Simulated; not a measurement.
CH$_{7}$BFNOSi, SMILES `CBO[SiH](N)F`. Charge 0, multiplicity 1.

```json
{"atom": "C1", "x (Å)": "-0.8222", "y (Å)": "-1.4410", "z (Å)": "-1.9120"}
{"atom": "B2", "x (Å)": "-0.2933", "y (Å)": "-0.1410", "z (Å)": "-1.2350"}
{"atom": "O3", "x (Å)": "0.1344", "y (Å)": "-0.1569", "z (Å)": "0.0538"}
{"atom": "Si4", "x (Å)": "0.7837", "y (Å)": "0.9970", "z (Å)": "1.0177"}
{"atom": "N5", "x (Å)": "0.1631", "y (Å)": "0.7305", "z (Å)": "2.5645"}
{"atom": "F6", "x (Å)": "2.3661", "y (Å)": "0.8184", "z (Å)": "0.9098"}
{"atom": "H7", "x (Å)": "-0.2271", "y (Å)": "-1.6627", "z (Å)": "-2.8055"}
{"atom": "H8", "x (Å)": "-0.8115", "y (Å)": "-2.3136", "z (Å)": "-1.2567"}
{"atom": "H9", "x (Å)": "-1.8429", "y (Å)": "-1.2847", "z (Å)": "-2.2794"}
{"atom": "H10", "x (Å)": "-0.2545", "y (Å)": "0.9049", "z (Å)": "-1.8368"}
{"atom": "H11", "x (Å)": "0.5039", "y (Å)": "2.3717", "z (Å)": "0.5643"}
{"atom": "H12", "x (Å)": "0.3226", "y (Å)": "1.3784", "z (Å)": "3.3174"}
{"atom": "H13", "x (Å)": "-0.0224", "y (Å)": "-0.2011", "z (Å)": "2.8979"}
```

(1) Give the diagnostics of a CCSD(T)/def2-TZVPP run (frozen core, the Gaussian-basis code of the program). (Estimate.)

Results:

(1) The program gave: T1 = 0.0118, largest single amplitude 0.022, largest double 0.019, (T) share of the correlation energy 3.3 %, 9 CCSD cycles. The RHF solution is stable towards an unrestricted one. T1 lies under the customary mark of 0.02 for closed shells.
